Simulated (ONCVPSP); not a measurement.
## PBE ONCV dataset for Br, scalar-relativistic all-electron reference.

- Element: Br (Z = 35)
- Generator: ONCVPSP 4.0.1
- Type: optimised norm-conserving Vanderbilt (ONCV)
- Functional: PBE
- Relativity: scalar-relativistic
- Frozen core: [Ar] 3d10
- Valence charge: 7
- Reference configuration: 4s2 4p4.5 (charge +0.5)
- Partial waves: 4s: rc 1.10 bohr, ncon 4, nbas 7, qcut 7.6 1/bohr, 2 projectors, debl 0.8 Ha; 4p: rc 1.40 bohr, ncon 4, nbas 8, qcut 5.3 1/bohr, 2 projectors, debl 2.7 Ha
- Local potential: polynomial inside 0.95 bohr (lpopt 5, dvloc0 0 Ha)
- Core correction: Teter function, fcfact 3, rcfact 1.2

All-electron outer shells of the reference configuration (PBE, scalar-relativistic, ld1.x):

```tsv
shell	level (eV)	outermost node (bohr)	outermost maximum (bohr)
3p	-178.86	0.21	0.48
3d	-72.09	–	0.43
4s	-25.09	0.67	1.41
4p	-12.50	0.70	1.64
```

(1) Does this generation succeed?

Results:

(1) No. ONCVPSP 4.0.1 stopped with "optimize: ERROR ps0norm > uunorm, code will stop": the continuity conditions at rc already need more norm inside rc than the all-electron wave has, so norm conservation cannot be met. It happened in the s channel.

Cost: the ONCVPSP run behind this lasted 0.17 s of wall time on one thread (processor not recorded).
